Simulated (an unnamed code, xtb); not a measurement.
Ranking isomers of C5H4O2S2

3 gas-phase structures of C5H4O2S2, from a drawn sample of its isomers (lower ones may exist). Each was relaxed with GFN2-xTB:

A. `O=C(O)c1ccc(S)s1`, a singlet
B. `O=C1CC(=C=S)SCO1`, a singlet
C. `O=C1C#CCSSCO1`, a singlet

Which do you expect lowest at r2SCAN-D4/def2-SVP, and how would the others follow?

Calculated order at r2SCAN-D4/def2-SVP: A (0.0), B (40.9), C (62.1) kcal/mol.

Energies above the lowest of each column, in kcal/mol; the last columns are at PBE0-D3(BJ)/def2-SVP geometries and were run for some of them only (a dash: not run or not comparable):

```csv
structure,GFN2-xTB,HF/STO-3G,r2SCAN-D4/def2-SVP,PBE0-D3(BJ)/def2-SVP,CCSD(T)/def2-SVP + ΔMP2/def2-TZVPP
A,0.0,0.0,0.0,0.0,0.0
B,27.5,23.0,40.9,40.9,39.9
C,30.5,42.5,62.1,–,–
```

Every level run on A puts it lowest or level with the lowest. Some further structures that were screened fall inside this span and aren't listed. Flexible structures stand in one conformer each, not always the lowest. Frequencies (GFN2-xTB) were run for A, B alone. ΔMP2 is the change of the MP2 energy from the smaller to the larger basis.

Programs: unnamed code, xtb 6.7.1.

Wall-clock times with 13 atoms in the input: unnamed code (12 runs), 0.22 to 45 s each. They ran on 4 threads of Arm Neoverse V2. The hosts were shared, so the times are rough. The unnamed code was a development build.
